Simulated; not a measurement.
def2 core potentials replace the inner electrons of Bi.

Species: BiSi28H36 (central Si replaced) (charge 0, multiplicity 2).

Calculation: PBE-D3(BJ)/def2-SVP run with an electronic-structure code. No frequencies were computed at this level.

Input:
```yaml
crystal:
  periodic: [false, false, false]
  atoms:
    - { symbol: Bi, position_ang: [0.181093, -0.181807, -0.18134] }
    - { symbol: Si, position_ang: [-1.491153, -1.430236, 1.490201] }
    - { symbol: Si, position_ang: [-1.489989, 1.491075, -1.428683] }
    - { symbol: Si, position_ang: [2.127264, -2.126934, -2.127737] }
    - { symbol: Si, position_ang: [1.428767, 1.48955, 1.49099] }
    - { symbol: Si, position_ang: [-2.763094, -2.73051, -0.033057] }
    - { symbol: Si, position_ang: [-2.762862, -0.0301, -2.730873] }
    - { symbol: Si, position_ang: [-2.780803, 0.082585, 2.780209] }
    - { symbol: Si, position_ang: [-2.779763, 2.781399, 0.084087] }
    - { symbol: Si, position_ang: [-0.006143, -2.868069, -2.870302] }
    - { symbol: Si, position_ang: [0.031278, -2.732086, 2.761353] }
    - { symbol: Si, position_ang: [0.031706, 2.763442, -2.730541] }
    - { symbol: Si, position_ang: [-0.083008, 2.779504, 2.782255] }
    - { symbol: Si, position_ang: [2.869376, -2.869455, 0.005212] }
    - { symbol: Si, position_ang: [2.870193, 0.006455, -2.868617] }
    - { symbol: Si, position_ang: [2.730792, -0.032472, 2.763006] }
    - { symbol: Si, position_ang: [2.730757, 2.763224, -0.029716] }
    - { symbol: Si, position_ang: [-4.110955, -1.459781, -1.461512] }
    - { symbol: Si, position_ang: [-4.131064, 1.510757, 1.510598] }
    - { symbol: Si, position_ang: [-1.473394, -4.054403, -1.470379] }
    - { symbol: Si, position_ang: [-1.472517, -1.466306, -4.055445] }
    - { symbol: Si, position_ang: [-1.509041, 1.506975, 4.132338] }
    - { symbol: Si, position_ang: [-1.509686, 4.131156, 1.51231] }
    - { symbol: Si, position_ang: [1.466969, -4.055953, 1.469795] }
    - { symbol: Si, position_ang: [1.462176, -1.464573, 4.109555] }
    - { symbol: Si, position_ang: [1.468827, 1.473002, -4.054375] }
    - { symbol: Si, position_ang: [1.461118, 4.110873, -1.460106] }
    - { symbol: Si, position_ang: [4.054924, -1.468342, 1.471603] }
    - { symbol: Si, position_ang: [4.055168, 1.473648, -1.46727] }
    - { symbol: H, position_ang: [-3.61681, -3.589723, 0.814898] }
    - { symbol: H, position_ang: [-3.616512, 0.818324, -3.589673] }
    - { symbol: H, position_ang: [-3.629611, -0.780954, 3.627721] }
    - { symbol: H, position_ang: [-3.627887, 3.630352, -0.7787] }
    - { symbol: H, position_ang: [0.399171, -3.881092, -3.884258] }
    - { symbol: H, position_ang: [-0.81703, -3.591268, 3.614753] }
    - { symbol: H, position_ang: [-0.815676, 3.617433, -3.589992] }
    - { symbol: H, position_ang: [0.780028, 3.627328, 3.631256] }
    - { symbol: H, position_ang: [3.882944, -3.882833, -0.400123] }
    - { symbol: H, position_ang: [3.884186, -0.398049, -3.881893] }
    - { symbol: H, position_ang: [3.589661, 0.814905, 3.61763] }
    - { symbol: H, position_ang: [3.589738, 3.617226, 0.818139] }
    - { symbol: H, position_ang: [-4.836109, -2.365931, -2.368694] }
    - { symbol: H, position_ang: [-5.202992, -0.769721, -0.770968] }
    - { symbol: H, position_ang: [-5.216713, 0.816407, 0.815189] }
    - { symbol: H, position_ang: [-4.865407, 2.414015, 2.414482] }
    - { symbol: H, position_ang: [-2.40465, -4.817226, -2.321562] }
    - { symbol: H, position_ang: [-0.767413, -5.120272, -0.757244] }
    - { symbol: H, position_ang: [-2.403297, -2.316157, -4.820291] }
    - { symbol: H, position_ang: [-0.765602, -0.751742, -5.119732] }
    - { symbol: H, position_ang: [-2.410856, 2.408569, 4.871143] }
    - { symbol: H, position_ang: [-0.811847, 0.808961, 5.214515] }
    - { symbol: H, position_ang: [-2.41313, 4.865858, 2.415707] }
    - { symbol: H, position_ang: [-0.813862, 5.216689, 0.818167] }
    - { symbol: H, position_ang: [0.751714, -5.11805, 0.76028] }
    - { symbol: H, position_ang: [2.315706, -4.823415, 2.399382] }
    - { symbol: H, position_ang: [0.774396, -0.777322, 5.205097] }
    - { symbol: H, position_ang: [2.370486, -2.373114, 4.830446] }
    - { symbol: H, position_ang: [0.754409, 0.765082, -5.118099] }
    - { symbol: H, position_ang: [2.318587, 2.403337, -4.819825] }
    - { symbol: H, position_ang: [0.770569, 5.202907, -0.770023] }
    - { symbol: H, position_ang: [2.368221, 4.83615, -2.366255] }
    - { symbol: H, position_ang: [4.821191, -2.317838, 2.401507] }
    - { symbol: H, position_ang: [5.118119, -0.753121, 0.763683] }
    - { symbol: H, position_ang: [5.119925, 0.766946, -0.753164] }
    - { symbol: H, position_ang: [4.819417, 2.404821, -2.317259] }
basis:
  gaussian: { orbitals: def2-svp }
hamiltonian:
  xc: pbe
  dispersion: d3bj
relax:
  max_steps: 150
  f_tol: 0.02
scf:
  lower_state_search: light
magnetization:
  spin_polarized: true
  initial_magnetization: 1
```

Output:

```
[...]
these checks for a lower state are left out or cut short: starts, cluster_reference, orbital_swaps, neighbouring_geometries, increment
7852 factors; their error is unknown
mean field evaluation 32: about -226825.7203 eV, gradient 8.3e-2 eV
mean field -226825.72045345 eV, -8335.6914786688 hartree, gradient 1.2e-5 eV, S^2 0.754216; 0 other end points of the search recorded, 0 dependent functions left out
reference -226825.72054994 eV, -8335.6914822150 hartree; 226, 225 occupied and 484, 485 virtual orbitals, 7852 factors
relax step   2: F+E_penalty+E_count = -226830.96899662 eV  Δ(F+E_penalty+E_count) = -7.833e-1 eV  max|allowed force component| = 4.451e-1 eV/Å  Δτ_max = 0.1979 Å  (44 SCF iters, accepted)
these checks for a lower state are left out or cut short: starts, cluster_reference, orbital_swaps, neighbouring_geometries, increment
7852 factors; their error is unknown
mean field -226825.86758169 eV, -8335.6968855321 hartree, gradient 1.7e-5 eV, S^2 0.754293; 0 other end points of the search recorded, 0 dependent functions left out
reference -226825.86767867 eV, -8335.6968890959 hartree; 226, 225 occupied and 484, 485 virtual orbitals, 7852 factors
relax step   3: F+E_penalty+E_count = -226831.10044928 eV  Δ(F+E_penalty+E_count) = -1.315e-1 eV  max|allowed force component| = 1.489e-1 eV/Å  Δτ_max = 0.1665 Å  (39 SCF iters, accepted)
these checks for a lower state are left out or cut short: starts, cluster_reference, orbital_swaps, neighbouring_geometries, increment
7852 factors; their error is unknown
mean field -226825.89365874 eV, -8335.6978438459 hartree, gradient 1.0e-5 eV, S^2 0.754291; 0 other end points of the search recorded, 0 dependent functions left out
reference -226825.89375574 eV, -8335.6978474105 hartree; 226, 225 occupied and 484, 485 virtual orbitals, 7852 factors
relax step   4: F+E_penalty+E_count = -226831.12595198 eV  Δ(F+E_penalty+E_count) = -2.550e-2 eV  max|allowed force component| = 8.079e-2 eV/Å  Δτ_max = 0.0258 Å  (40 SCF iters, accepted)
these checks for a lower state are left out or cut short: starts, cluster_reference, orbital_swaps, neighbouring_geometries, increment
7852 factors; their error is unknown
mean field -226825.93826521 eV, -8335.6994831035 hartree, gradient 3.6e-5 eV, S^2 0.754466; 0 other end points of the search recorded, 0 dependent functions left out
reference -226825.93836253 eV, -8335.6994866799 hartree; 226, 225 occupied and 484, 485 virtual orbitals, 7852 factors
relax step   5: F+E_penalty+E_count = -226831.15327944 eV  Δ(F+E_penalty+E_count) = -2.733e-2 eV  max|allowed force component| = 7.729e-2 eV/Å  Δτ_max = 0.1599 Å  (39 SCF iters, accepted)
these checks for a lower state are left out or cut short: starts, cluster_reference, orbital_swaps, neighbouring_geometries, increment
7852 factors; their error is unknown
mean field evaluation 64: about -226825.9621 eV, gradient 2.6e-5 eV
mean field -226825.96205938 eV, -8335.7003575230 hartree, gradient 2.6e-5 eV, S^2 0.754288; 0 other end points of the search recorded, 0 dependent functions left out
reference -226825.96215699 eV, -8335.7003611103 hartree; 226, 225 occupied and 484, 485 virtual orbitals, 7852 factors
relax step   6: F+E_penalty+E_count = -226831.16719072 eV  Δ(F+E_penalty+E_count) = -1.391e-2 eV  max|allowed force component| = 4.774e-2 eV/Å  Δτ_max = 0.1288 Å  (39 SCF iters, accepted)
these checks for a lower state are left out or cut short: starts, cluster_reference, orbital_swaps, neighbouring_geometries, increment
7852 factors; their error is unknown
mean field -226825.98082685 eV, -8335.7010472150 hartree, gradient 6.2e-5 eV, S^2 0.753796; 0 other end points of the search recorded, 0 dependent functions left out
reference -226825.98092462 eV, -8335.7010508079 hartree; 226, 225 occupied and 484, 485 virtual orbitals, 7852 factors
relax step   7: F+E_penalty+E_count = -226831.18399960 eV  Δ(F+E_penalty+E_count) = -1.681e-2 eV  max|allowed force component| = 4.253e-2 eV/Å  Δτ_max = 0.2000 Å  (39 SCF iters, accepted)
these checks for a lower state are left out or cut short: starts, cluster_reference, orbital_swaps, neighbouring_geometries, increment
7852 factors; their error is unknown
mean field -226825.99015289 eV, -8335.7013899405 hartree, gradient 1.4e-5 eV, S^2 0.753724; 0 other end points of the search recorded, 0 dependent functions left out
reference -226825.99025074 eV, -8335.7013935363 hartree; 226, 225 occupied and 484, 485 virtual orbitals, 7852 factors
relax step   8: F+E_penalty+E_count = -226831.18781702 eV  Δ(F+E_penalty+E_count) = -3.817e-3 eV  max|allowed force component| = 1.679e-2 eV/Å  Δτ_max = 0.0644 Å  (40 SCF iters, accepted)
these checks for a lower state are left out or cut short: starts, cluster_reference, orbital_swaps, neighbouring_geometries, increment
7852 factors; their error is unknown
mean field -226825.99765720 eV, -8335.7016657190 hartree, gradient 2.6e-5 eV, S^2 0.753584; 0 other end points of the search recorded, 0 dependent functions left out
reference -226825.99775513 eV, -8335.7016693176 hartree; 226, 225 occupied and 484, 485 virtual orbitals, 7852 factors
relax step   9: F+E_penalty+E_count = -226831.18835964 eV  Δ(F+E_penalty+E_count) = -5.426e-4 eV  max|allowed force component| = 4.135e-2 eV/Å  Δτ_max = 0.1023 Å  (39 SCF iters, accepted)
these checks for a lower state are left out or cut short: starts, cluster_reference, orbital_swaps, neighbouring_geometries, increment
7852 factors; their error is unknown
mean field -226825.99672306 eV, -8335.7016313897 hartree, gradient 1.6e-5 eV, S^2 0.753567; 0 other end points of the search recorded, 0 dependent functions left out
reference -226825.99682103 eV, -8335.7016349900 hartree; 226, 225 occupied and 484, 485 virtual orbitals, 7852 factors
relax step  10: F+E_penalty+E_count = -226831.18933158 eV  Δ(F+E_penalty+E_count) = -9.719e-4 eV  max|allowed force component| = 2.846e-2 eV/Å  Δτ_max = 0.0387 Å  (40 SCF iters, accepted)
these checks for a lower state are left out or cut short: starts, cluster_reference, orbital_swaps, neighbouring_geometries, increment
7852 factors; their error is unknown
mean field evaluation 96: about -226825.9962 eV, gradient 2.9e-3 eV
mean field -226825.99622770 eV, -8335.7016131856 hartree, gradient 2.5e-5 eV, S^2 0.753566; 0 other end points of the search recorded, 0 dependent functions left out
reference -226825.99632565 eV, -8335.7016167853 hartree; 226, 225 occupied and 484, 485 virtual orbitals, 7852 factors
relax step  11: F+E_penalty+E_count = -226831.19023648 eV  Δ(F+E_penalty+E_count) = -9.049e-4 eV  max|allowed force component| = 5.649e-3 eV/Å  Δτ_max = 0.0106 Å  (35 SCF iters, accepted)
7852 factors; their error is unknown
mean field evaluation 128: about -226824.4256 eV, gradient 5.1e0 eV
mean field -226825.99622770 eV, -8335.7016131856 hartree, gradient 2.5e-5 eV, S^2 0.753566; 5 other end points of the search recorded, 0 dependent functions left out
reference -226825.99632565 eV, -8335.7016167853 hartree; 226, 225 occupied and 484, 485 virtual orbitals, 7852 factors
Total energy: -226831.19033444 eV, -8335.8924930876 hartree
Atom 0 at     0.018698    -0.018430    -0.018523 Å, force     0.002895    -0.002774    -0.002603 eV/Å
Atom 1 at    -1.580328    -1.569218     1.579941 Å, force     0.001845     0.002865    -0.001805 eV/Å
Atom 2 at    -1.580195     1.581695    -1.567731 Å, force     0.001807    -0.001749     0.002726 eV/Å
Atom 3 at     1.614020    -1.613557    -1.615112 Å, force    -0.002755     0.003210     0.003183 eV/Å
Atom 4 at     1.569192     1.579589     1.581296 Å, force    -0.002976    -0.001991    -0.002014 eV/Å
Atom 5 at    -2.801241    -2.798704    -0.001536 Å, force    -0.001942    -0.000847    -0.004475 eV/Å
Atom 6 at    -2.800953     0.001566    -2.799095 Å, force    -0.001916    -0.004481    -0.000816 eV/Å
Atom 7 at    -2.807179     0.006784     2.808319 Å, force     0.000314     0.003560    -0.000188 eV/Å
Atom 8 at    -2.807227     2.808309     0.009492 Å, force     0.000280    -0.000193     0.003562 eV/Å
Atom 9 at     0.002231    -2.816384    -2.819183 Å, force    -0.005649     0.000372     0.000378 eV/Å
Atom 10 at     0.000554    -2.800804     2.799485 Å, force     0.004477    -0.001181     0.002132 eV/Å
Atom 11 at     0.000884     2.802553    -2.797764 Å, force     0.004506     0.002087    -0.001079 eV/Å
Atom 12 at    -0.006555     2.806895     2.809527 Å, force    -0.003706    -0.000298    -0.000279 eV/Å
Atom 13 at     2.817656    -2.818281    -0.004449 Å, force    -0.000373     0.000440     0.005375 eV/Å
Atom 14 at     2.817701    -0.001727    -2.818231 Å, force    -0.000438     0.005317     0.000429 eV/Å
Atom 15 at     2.799513    -0.002355     2.800692 Å, force     0.001139    -0.004557     0.002237 eV/Å
Atom 16 at     2.799901     2.800345     0.000703 Å, force     0.001089     0.002229    -0.004551 eV/Å
Atom 17 at    -4.089782    -1.470675    -1.472633 Å, force     0.000515     0.000136     0.000221 eV/Å
Atom 18 at    -4.094508     1.475687     1.477141 Å, force    -0.000987    -0.000313    -0.000356 eV/Å
Atom 19 at    -1.470871    -4.085674    -1.473287 Å, force     0.000374    -0.001710    -0.001140 eV/Å
Atom 20 at    -1.470635    -1.469141    -4.087318 Å, force     0.000398    -0.001140    -0.001754 eV/Å
Atom 21 at    -1.475772     1.475204     4.096086 Å, force     0.000291    -0.000245     0.000951 eV/Å
Atom 22 at    -1.475818     4.094709     1.479091 Å, force     0.000345     0.000966    -0.000163 eV/Å
Atom 23 at     1.470873    -4.087841     1.467607 Å, force     0.001082    -0.001579    -0.000385 eV/Å
Atom 24 at     1.471604    -1.473691     4.088910 Å, force    -0.000314     0.000203    -0.000727 eV/Å
Atom 25 at     1.471024     1.471826    -4.086183 Å, force     0.001171    -0.000411    -0.001661 eV/Å
Atom 26 at     1.472128     4.090306    -1.469225 Å, force    -0.000340    -0.000707     0.000189 eV/Å
Atom 27 at     4.086671    -1.472907     1.469271 Å, force     0.001651    -0.001091    -0.000298 eV/Å
Atom 28 at     4.086912     1.470363    -1.471285 Å, force     0.001685    -0.000259    -0.001028 eV/Å
Atom 29 at    -3.749970    -3.754468     0.688851 Å, force    -0.000151    -0.000617    -0.000510 eV/Å
Atom 30 at    -3.749502     0.692975    -3.754294 Å, force    -0.000155    -0.000495    -0.000630 eV/Å
Atom 31 at    -3.758759    -0.686230     3.759798 Å, force     0.000159     0.001267    -0.000149 eV/Å
Atom 32 at    -3.758833     3.760433    -0.682591 Å, force     0.000089    -0.000098     0.001255 eV/Å
Atom 33 at     0.658308    -3.780478    -3.784154 Å, force    -0.001404     0.001811     0.001806 eV/Å
Atom 34 at    -0.690464    -3.756800     3.747512 Å, force     0.000459    -0.000646     0.000227 eV/Å
Atom 35 at    -0.689933     3.751729    -3.752763 Å, force     0.000447     0.000210    -0.000639 eV/Å
Atom 36 at     0.686400     3.757987     3.761525 Å, force    -0.001261    -0.000221    -0.000214 eV/Å
Atom 37 at     3.781944    -3.782419    -0.661450 Å, force    -0.001852     0.001855     0.001301 eV/Å
Atom 38 at     3.781881    -0.657810    -3.783101 Å, force    -0.001852     0.001329     0.001851 eV/Å
Atom 39 at     3.755329     0.687798     3.749546 Å, force     0.000603    -0.000409     0.000126 eV/Å
Atom 40 at     3.755795     3.748350     0.691914 Å, force     0.000606     0.000130    -0.000436 eV/Å
Atom 41 at    -4.717891    -2.442708    -2.445640 Å, force     0.000505     0.000166     0.000168 eV/Å
Atom 42 at    -5.207415    -0.759237    -0.760619 Å, force    -0.000694     0.000170     0.000149 eV/Å
Atom 43 at    -5.207042     0.760293     0.761082 Å, force    -0.000548     0.000417     0.000432 eV/Å
Atom 44 at    -4.730019     2.445387     2.447774 Å, force     0.000659    -0.000118    -0.000146 eV/Å
Atom 45 at    -2.448206    -4.713990    -2.441107 Å, force     0.000316    -0.000227    -0.000225 eV/Å
Atom 46 at    -0.762141    -5.204645    -0.760629 Å, force    -0.000484    -0.000271    -0.000134 eV/Å
Atom 47 at    -2.448060    -2.436273    -4.716554 Å, force     0.000301    -0.000218    -0.000221 eV/Å
Atom 48 at    -0.761763    -0.755578    -5.205624 Å, force    -0.000485    -0.000123    -0.000234 eV/Å
Atom 49 at    -2.446471     2.445715     4.730251 Å, force     0.000159    -0.000171    -0.000716 eV/Å
Atom 50 at    -0.761200     0.759734     5.209534 Å, force    -0.000337     0.000378     0.000680 eV/Å
Atom 51 at    -2.446468     4.727905     2.450285 Å, force     0.000152    -0.000724    -0.000190 eV/Å
Atom 52 at    -0.761325     5.208878     0.764662 Å, force    -0.000332     0.000648     0.000373 eV/Å
Atom 53 at     0.756553    -5.205090     0.757831 Å, force     0.000126    -0.000191     0.000437 eV/Å
Atom 54 at     2.438409    -4.718504     2.443709 Å, force     0.000153    -0.000223    -0.000301 eV/Å
Atom 55 at     0.758562    -0.761239     5.205241 Å, force    -0.000170     0.000214     0.000627 eV/Å
Atom 56 at     2.443439    -2.445799     4.718690 Å, force    -0.000172     0.000207    -0.000556 eV/Å
Atom 57 at     0.756589     0.763266    -5.204130 Å, force     0.000108     0.000458    -0.000197 eV/Å
Atom 58 at     2.438658     2.448454    -4.715885 Å, force     0.000164    -0.000321    -0.000226 eV/Å
Atom 59 at     0.759246     5.205943    -0.755530 Å, force    -0.000162     0.000637     0.000211 eV/Å
Atom 60 at     2.444000     4.721033    -2.440683 Å, force    -0.000171    -0.000543     0.000203 eV/Å
Atom 61 at     4.715319    -2.441192     2.445959 Å, force     0.000228    -0.000163    -0.000340 eV/Å
Atom 62 at     5.205352    -0.759132     0.761164 Å, force     0.000148    -0.000147     0.000486 eV/Å
Atom 63 at     5.205505     0.761332    -0.758289 Å, force     0.000141     0.000482    -0.000158 eV/Å
Atom 64 at     4.715676     2.448039    -2.438494 Å, force     0.000238    -0.000312    -0.000171 eV/Å
Dipole moment:    -0.007780     0.008270     0.008270 e Å
```

Cost: roughly 70 core-minutes.
